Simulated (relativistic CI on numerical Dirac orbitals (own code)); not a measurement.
# Line list: Forbidden lines, Sg XCVII

Computed by Dirac-Coulomb-Breit CI, KLI orbitals optimised for each configuration, QED by a radiative potential, unscaled Slater integrals (own radial code, finite nucleus).

CI space (outside the closed core 1s2): 2s2 2p6, 2s2 2p5 3s, 2s2 2p5 3p, 2s2 2p5 3d, 2s 2p6 3s, 2s 2p6 3p, 2s2 2p5 4s, 2s2 2p5 4p, 2s 2p6 3d, 2s2 2p5 4d, 2s2 2p4 3s2, 2s2 2p5 4f, 2s2 2p4 3s 3p, 2s2 2p5 5s, 2s2 2p4 3s 3d, 2s2 2p5 5p, 2s2 2p4 3p2, 2s2 2p5 5d, 2s2 2p5 5f, 2s2 2p5 5g, 2s2 2p4 3p 3d, 2s 2p5 3s2, 2s2 2p4 3d2, 2s 2p6 4s, 2s 2p6 4p, 2s 2p5 3s 3p, 2s 2p6 4d, 2s 2p6 4f, 2s 2p5 3s 3d, 2s 2p5 3p2, 2s 2p5 3p 3d, 2s 2p6 5s, 2s 2p6 5p, 2s 2p6 5d, 2s 2p6 5f, 2s 2p6 5g. Levels of other configurations are missing.

| λ vac (Å) | Lower | Upper | Type | A (s⁻¹) | log gf |
| --- | --- | --- | --- | --- | --- |
| 0.3599 | 2s2 2p6 1S_0 [1] | 2s2 2p5 4f 3F_2 [119] | E2 | 4.17e+13 | -2.39 |
| 0.3636 | 2s2 2p6 1S_0 [1] | 2s2 2p5 4p 3D_2 [112] | E2 | 5.73e+12 | -3.25 |
| 0.4231 | 2s2 2p6 1S_0 [1] | 2s2 2p5 5f 1D_2 [84] | E2 | 4.62e+13 | -2.21 |
| 0.4285 | 2s2 2p6 1S_0 [1] | 2s 2p6 3d 1D_2 [65] | E2 | 1.58e+14 | -1.66 |
| 0.4355 | 2s2 2p6 1S_0 [1] | 2s 2p6 3d 3D_2 [59] | E2 | 9.13e+13 | -1.89 |
| 0.4536 | 2s2 2p6 1S_0 [1] | 2s2 2p5 3p 3D_2 [50] | E2 | 1.09e+13 | -2.77 |
| 0.4695 | 2s2 2p6 1S_0 [1] | 2s2 2p5 4f 1D_2 [47] | E2 | 7.75e+13 | -1.89 |
| 0.4771 | 2s2 2p6 1S_0 [1] | 2s2 2p5 4p 3P_2 [32] | E2 | 3.77e+12 | -3.19 |
| 0.6219 | 2s2 2p6 1S_0 [1] | 2s2 2p5 3d 1D°_2 [15] | M2 | 2.60e+12 | -3.12 |
| 0.6444 | 2s2 2p6 1S_0 [1] | 2s2 2p5 3p 3P_2 [8] | E2 | 8.90e+12 | -2.56 |
| 0.7220 | 2s2 2p5 3p 3D_2 [4] | 2s2 2p4 3p2 3P_0 [111] | E2 | 2.01e+13 | -2.80 |
| 0.7266 | 2s2 2p5 3p 3D_2 [4] | 2s2 2p4 3p2 3P_2 [108] | E2 | 1.37e+13 | -2.27 |
| 0.7267 | 2s2 2p5 3p 3P_1 [5] | 2s2 2p4 3p2 3P_2 [108] | E2 | 5.84e+12 | -2.64 |
| 0.7272 | 2s2 2p5 3s 3P°_2 [2] | 2s2 2p4 3s 3p 3D°_3 [101] | E2 | 1.18e+13 | -2.18 |
| 0.7325 | 2s2 2p6 1S_0 [1] | 2s2 2p5 3p 3D_2 [4] | E2 | 7.64e+12 | -2.51 |
| 1.2615 | 2s2 2p5 3d 3F°_3 [11] | 2s2 2p5 5g 3H°_5 [86] | E2 | 8.56e+12 | -1.65 |
| 1.3176 | 2s2 2p5 3d 3F°_4 [14] | 2s2 2p5 5g 3H°_6 [90] | E2 | 9.22e+12 | -1.51 |
| 1.5244 | 2s2 2p5 3d 3F°_4 [14] | 2s2 2p5 3d 3F°_3 [55] | M1 | 2.71e+12 | -2.18 |
| 1.5271 | 2s2 2p5 3p 3D_3 [6] | 2s2 2p5 3p 3D_2 [50] | M1 | 2.94e+12 | -2.29 |
| 1.5321 | 2s2 2p5 3p 3D_2 [4] | 2s2 2p5 3p 3D_1 [22] | M1 | 3.47e+12 | -2.44 |

Terms are leading LS components. Brackets give the number of a level in order of energy, since labels repeat. The list gives strong lines, with weight on those to low levels, among the lowest 119 of 838 levels, so that lines to higher ones, which can be the strongest, are missing. Levels whose partners in the same complex of configurations lie outside the list can be far off, and so can their lines. Rates are taken at the computed energies, electric ones in the length gauge.

At this charge energies of transitions that change n are usually good to better than 1 %, and those within a shell (Δn = 0) to a few per cent.

LS names give the leading component of a level, which can be under half, so a name can repeat, a term be missing and a line seem to break the LS rules.

Run time: the run behind this took 1.9 s (wall time) on one thread (processor not recorded).
